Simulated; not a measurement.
Reactions of FH₅O₂Si₂, SMILES `O[Si](O)(F)[SiH3]`.

Isolated molecules relaxed with PBE0-D4/def2-TZVP; ΔE leaves out vibrations. CCSD(T)/CBS adds triple-zeta CCSD(T) − MP2 to the extrapolated MP2 energy (def2 sets, frozen cores). This one scheme is used for every species. DFT in def2-TZVPP. def2 core potentials past Kr. For Ga, In outer-core shells are correlated without core-valence functions, which leaves a few kJ/mol of doubt a bond. Scalar relativity is left out up to krypton. One conformer a species, not always the lowest.

```tsv
reaction	CCSD(T)/CBS(def2) (kJ/mol)
`O[Si](O)(F)[SiH3]` + `B[CH2][GaH2]` → `B[Si](O)(O)F` + `[SiH3][CH2][GaH2]`	47
`O[Si](O)(F)[SiH3]` + `N[SiH](S)Cl` → `N[SiH]([SiH3])S` + `O[Si](O)(F)Cl`	?
`O[Si](O)(F)[SiH3]` + `CO[SiH](N)O` → `CO[SiH](N)O[SiH3]` + `O[SiH](O)F`	-118
`O[Si](O)(F)[SiH3]` + `[NH2][In]([SH])[SH]` → `O[Si](F)([SiH3])S` + `[NH2][In]([OH])[SH]`	112
`O[Si](O)(F)[SiH3]` + HCl → `O[Si](O)(F)Cl` + SiH₄	-111
`O[Si](O)(F)[SiH3]` + `CC(O)(O)F` → `C[Si](O)(F)[SiH3]` + `OC(O)(O)F`	125
`O[Si](O)(F)[SiH3]` + `CCSS` → `CCSS[SiH3]` + `O[SiH](O)F`	?
`O[Si](O)(F)[SiH3]` + `OCF` → `FCO[SiH3]` + `O[SiH](O)F`	-92
```

(1) Fill in the missing values. (Best estimate.)

Largest T1 diagnostic: 0.015, for `[NH2][In]([OH])[SH]`.

Answers

(1) The program gave: `O[Si](O)(F)[SiH3]` + `N[SiH](S)Cl` → `N[SiH]([SiH3])S` + `O[Si](O)(F)Cl`: +4.5 kJ/mol; `O[Si](O)(F)[SiH3]` + `CCSS` → `CCSS[SiH3]` + `O[SiH](O)F`: -70.8 kJ/mol.

Wall times of runs on species here (2 to 15 atoms): PBE0-D4/def2-TZVPP single point (22 runs), 0.2 to 12 s each on 2 to 4 threads, plus one NVIDIA H100 GPU for one of the runs; PBE0-D4/def2-TZVP vibrational analysis (18 runs), 1.5 s to 9.5 min each on 2 to 4 threads. They ran on various AMD EPYC, Arm Neoverse and Intel Xeon processors (where recorded). Some hosts and some GPUs were shared with other jobs. The program was a development build.
